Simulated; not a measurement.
Reaction (hydrogenolysis of the Si–S bond): `C[Si](F)([SiH3])S` + H₂ → `C[SiH](F)[SiH3]` + H₂S

Calculated with an electronic-structure code (gas phase, PBE0-D4/def2-TZVP geometries, no zero-point term in ΔE). CCSD(T)/CBS adds triple-zeta CCSD(T) − MP2 to the extrapolated MP2 energy (def2 sets, frozen cores). This one scheme is used for every species. Functionals use def2-TZVPP. B3LYP here is the variant with VWN-RPA as its local correlation; programs differ in this. One conformer a species, not always the lowest.

`C[Si](F)([SiH3])S`:

Cartesian coordinates in Å:
```
C -1.597 0.152 -0.999
Si 0.154 0.421 -0.447
F 0.459 1.999 -0.493
Si 0.650 -0.322 1.717
S 1.391 -0.608 -1.847
H -2.285 0.721 -0.370
H -1.728 0.480 -2.033
H -1.864 -0.905 -0.935
H 0.236 -1.745 1.849
H 2.117 -0.226 1.946
H -0.055 0.484 2.750
H 2.522 -0.451 -1.138
```

H₂:

```xyz
2

H    -0.062    0.239    0.279
H     0.062   -0.239   -0.279
```

`C[SiH](F)[SiH3]`:

Z-matrix (Å, degrees):
```
C
Si 1 1.860
H 1 1.092 2 111.3
H 1 1.094 2 110.0 3 -119.9
H 1 1.093 2 110.6 3 120.7
F 2 1.611 1 108.7 3 -62.3
Si 2 2.346 1 112.5 3 57.7
H 2 1.489 1 110.1 3 -178.9
H 7 1.487 2 111.3 1 -179.0
H 7 1.488 2 110.7 1 -57.7
H 7 1.490 2 108.9 1 61.3
```

H₂S:

Z-matrix (Å, degrees):
```
S
H 1 1.341
H 1 1.341 2 92.3
```

```csv
level,ΔE (kJ/mol),difference from CCSD(T)/CBS
PBE-D4,60.8,6.7
r2SCAN-D4,60.3,6.2
PBE0-D4,56.7,2.6
B3LYP-D4,53.5,-0.6
ωB97X-V,50.6,-3.5
ωB97M-V,53.7,-0.4
B2PLYP,46.9,-7.2
PBE,52.4,-1.7
r2SCAN,58.1,4.0
PBE0,49.3,-4.8
B3LYP,39.7,-14.4
HF/def2-TZVPP,25.0,-29.1
MP2/def2-TZVPP,59.5,5.4
SCS-MP2/def2-TZVPP,49.7,-4.4
CCSD/def2-TZVPP,42.7,-11.4
CCSD(T)/def2-TZVPP,49.0,-5.1
HF/def2-QZVPP,24.3,-29.8
MP2/def2-QZVPP,62.2,8.1
SCS-MP2/def2-QZVPP,52.4,-1.7
HF/CBS(def2),24.3,-29.8
MP2/CBS(def2),64.6,10.5
CCSD/CBS(def2),47.8,-6.3
CCSD(T)/CBS,54.1,0
```

Largest T1 diagnostic among the species: 0.012.

The D4 term adds +13.7 kJ/mol with B3LYP and +7.5 kJ/mol with PBE0; it sums over pairs of atoms, weighted by their polarisabilities, and B3LYP, whose exchange is more repulsive, gets the larger term. From PBE to PBE0 (25 % exact exchange), in def2-TZVPP and without D4, ΔE moves by −3.1 kJ/mol.

CCSD(T)/CBS has its own doubt, a few kJ/mol and more with outer-core shells, so smaller differences from it don't rank the levels.

Wall-clock times of runs on species here (2 to 12 atoms): B97M-V/def2-TZVPP single point (3 runs), 0.15 to 5.5 s each; PBE0-D4/def2-TZVPP single point (4 runs), 0.05 to 3.8 s each; r2SCAN-D4/def2-TZVPP single point (4 runs), 0.2 to 5.5 s each; wB97M-V/def2-TZVPP single point (4 runs), 0.15 to 14 s each; PBE0-D4/def2-TZVP relaxation (4 runs), 0.15 to 48 s each; CCSD(T)/def2-TZVPP single point (4 runs), 0.1 s to 3.6 min each. They ran on 2 to 4 threads of Arm Neoverse V2 or Intel Xeon Platinum 8488C (where recorded). Some hosts were shared with other jobs. The program was a development build.
